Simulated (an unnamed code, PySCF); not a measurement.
H9SbSi3, singlet, geometry from GFN2-xTB, with bond 9-6 at 1.4 times its length. Base run: CASSCF(4,4)/STO-3G (all electrons, no relativity) run with PySCF.

Input for PySCF:
```python
from pyscf import gto, scf, mcscf
import numpy

mol = gto.Mole()
mol.atom = '''
    Sb   -0.000941   -0.006251    1.385750
    Si   -1.321444   -1.708942    0.056325
    H    -1.212854   -1.557152   -1.394044
    H    -2.733008   -1.608391    0.411631
    H    -0.859527   -3.049479    0.400739
    Si   -0.820950    2.010357    0.092977
    H    -0.759554    1.862390   -1.360525
    H    -0.020133    3.174194    0.457809
    H    -2.762889    2.388970    0.601320
    Si    2.146897   -0.291072    0.075303
    H     1.978543   -0.245516   -1.376597
    H     2.748177   -1.576526    0.414723
    H     3.084124    0.762683    0.449659
'''
mol.basis = 'sto-3g'
mol.charge = 0
mol.spin = 0
mol.verbose = 4
mol.build()

mf = scf.RHF(mol)
mf.kernel()
mc = mcscf.CASSCF(mf, 4, 4)
mc.fix_spin_(ss=0.0)
mc.kernel()
occ = numpy.linalg.eigvalsh(mc.fcisolver.make_rdm1(mc.ci, mc.ncas, mc.nelecas))[::-1]
ss = mc.fcisolver.spin_square(mc.ci, mc.ncas, mc.nelecas)[0]
print('natural occupations', occ.round(4), ' <S^2>', round(ss, 4))
```

Programs used: unnamed code, PySCF; a row that names a program was run with it.

Variants of this job, named by their change:

```csv
change,ΔE vs base (mEh),natural occupations,<S^2> of the state
base,0.000,1.98 1.88 0.12 0.02,0.00
code = unnamed,-4.937,-,-
"active space = 8 electrons, 7 orbitals",-12.060,2.00 1.98 1.97 1.88 0.12 0.03 0.02,0.00
solver = newton,0.000,1.98 1.88 0.12 0.02,0.00
"active space = 6 electrons, 8 orbitals",-11.615,1.98 1.97 1.88 0.12 0.03 0.02 0.00 0.00,0.00
fix_spin_ = off,0.000,1.98 1.88 0.12 0.02,0.00
start = MP2 natural orbitals,0.000,1.98 1.88 0.12 0.02,0.00
orbitals = fixed (CASCI),___,___,0.00
correction = SC-NEVPT2,___,1.98 1.88 0.12 0.02,0.00
conv_tol = 1e-5,0.000,1.98 1.88 0.12 0.02,0.00
"active space = 6 electrons, 5 orbitals",0.605,2.00 1.98 1.88 0.12 0.02,0.00
```

What belongs in the gaps?


- orbitals = fixed (CASCI), ΔE vs base (mEh): 43.843
- orbitals = fixed (CASCI), natural occupations: 1.99 1.98 0.02 0.01
- correction = SC-NEVPT2, ΔE vs base (mEh): -132.0

Active orbitals are taken around the Fermi level unless the row says otherwise; CASSCF can end in different local minima, and two programs can end on different orbitals. Here the unnamed code ends lower than the base run, so the base is not the lowest CASSCF(4,4) solution; the run with 6 electrons in 5 orbitals lies above the base despite its larger space, so it too ended on a higher solution. State-averaged rows give the lowest state.
